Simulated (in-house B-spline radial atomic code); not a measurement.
RPA and G0W0 for Cn, [Rn] 5f14 6d10 7s2, as one setting changes: the highest l of the empty states. Start: r2SCAN. A dash marks a level of low quasi-particle weight. Computed with an all-electron radial atomic-structure program (B-spline basis): all electrons, scalar-relativistic (spin-free one-electron X2C), finite nucleus, each spin shell either full or empty, empty states to the listed l with an (l + 1/2)⁻⁴ tail; G0W0 by contour deformation at full frequency.

Without the two-electron picture change, the correlation of inner shells comes somewhat too large for so heavy an element.

| highest l of the empty states | RPA summed (Eh) | RPA extrapolated (Eh) | G0W0 level (eV) |
| --- | --- | --- | --- |
| 5 | -9.0736 | -10.997 | 6d -13.052 |
| 6 | ? | ? | ? |
| 7 | -10.178 | -10.976 | 6d -13.071 |
| 8 | ? | ? | ? |
| 9 | -10.539 | -10.903 | 6d -13.051 |
| 10 | -10.622 | -10.876 | 6d -13.044 |
| 11 | -10.676 | -10.855 | 6d -13.040 |

Q: What belongs in the row for 6?

A: RPA summed (Eh): -9.7876; RPA extrapolated (Eh): -11.014; G0W0 level (eV): 6d -13.032.

Q: What belongs in the row for 8?

A: RPA summed (Eh): -10.404; RPA extrapolated (Eh): -10.941; G0W0 level (eV): 6d -13.060.

Run times: 7 timed runs behind this took 4.7 to 9.3 s of wall time each (median 6.9 s), on one thread (processor not recorded).
